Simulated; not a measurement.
The numbers below are computed, except where a source is named.
All-electron atom: Ts in [Rn] 5f14 6d10 7s2 7p4 6f1 (a chosen configuration; the ground configuration is not known). Level of theory: scalar-relativistic Kohn-Sham, LDA (Slater exchange, VWN5 correlation), spin-unpolarised, spherical densities, point nucleus (a radial shooting solver on a logarithmic mesh with Libxc functionals).

Unscreened Slater integrals over Kohn-Sham orbitals (hartree). Empty in this configuration: 7d.

\begin{tabular}{lr}
integral & value \\ \hline
F0(6f,6f) & 0.053126 \\
F2(6f,6f) & 0.030158 \\
F4(6f,6f) & 0.020375 \\
F6(6f,6f) & 0.015172 \\
F0(6f,7p) & 0.066227 \\
F2(6f,7p) & 0.0039507 \\
G2(6f,7p) & 0.00066226 \\
G4(6f,7p) & 0.00042571 \\
F0(6f,7s) & 0.066308 \\
G3(6f,7s) & 0.00021256 \\
F0(6f,6d) & 0.066335 \\
F2(6f,6d) & 0.0011562 \\
F4(6f,6d) & 0.00016358 \\
G1(6f,6d) & 0.00017297 \\
G3(6f,6d) & 0.00010271 \\
G5(6f,6d) & 7.1806e-05 \\
F0(6f,7d) & 0.065490 \\
F2(6f,7d) & 0.012882 \\
F4(6f,7d) & 0.0053229 \\
G1(6f,7d) & 0.0077252 \\
G3(6f,7d) & 0.0043325 \\
G5(6f,7d) & 0.0029415 \\
F0(7p,7p) & 0.33618 \\
F2(7p,7p) & 0.18419 \\
F0(7p,7s) & 0.38691 \\
G1(7p,7s) & 0.18257 \\
F0(7p,6d) & 0.40873 \\
F2(7p,6d) & 0.14280 \\
G1(7p,6d) & 0.056954 \\
G3(7p,6d) & 0.047718 \\
F0(7p,7d) & 0.20853 \\
F2(7p,7d) & 0.079920 \\
G1(7p,7d) & 0.068784 \\
G3(7p,7d) & 0.043458 \\
F0(7s,7s) & 0.49078 \\
F0(7s,6d) & 0.55106 \\
G2(7s,6d) & 0.18664 \\
F0(7s,7d) & 0.21642 \\
G2(7s,7d) & 0.012556 \\
F0(6d,6d) & 0.66863 \\
F2(6d,6d) & 0.36064 \\
F4(6d,6d) & 0.24520 \\
F0(6d,7d) & 0.22010 \\
F2(6d,7d) & 0.034838 \\
F4(6d,7d) & 0.012828 \\
G0(6d,7d) & 0.0053046 \\
G2(6d,7d) & 0.0069728 \\
G4(6d,7d) & 0.0058718 \\
F0(7d,7d) & 0.16651 \\
F2(7d,7d) & 0.085410 \\
F4(7d,7d) & 0.055564 \\
\end{tabular}

Derived for the open shells (J is the average intra-shell exchange parameter used in DFT+U). 7p: J = F2/5 = 0.03684 hartree. 6f: F4/F2 = 0.676, F6/F2 = 0.503, J = (286 F2 + 195 F4 + 250 F6)/6435 = 0.002547 hartree.

Time and hardware: the calculation behind this took 0.24 s of wall time on one thread of Arm Neoverse V2. The host was shared with other jobs, which can slow a run.
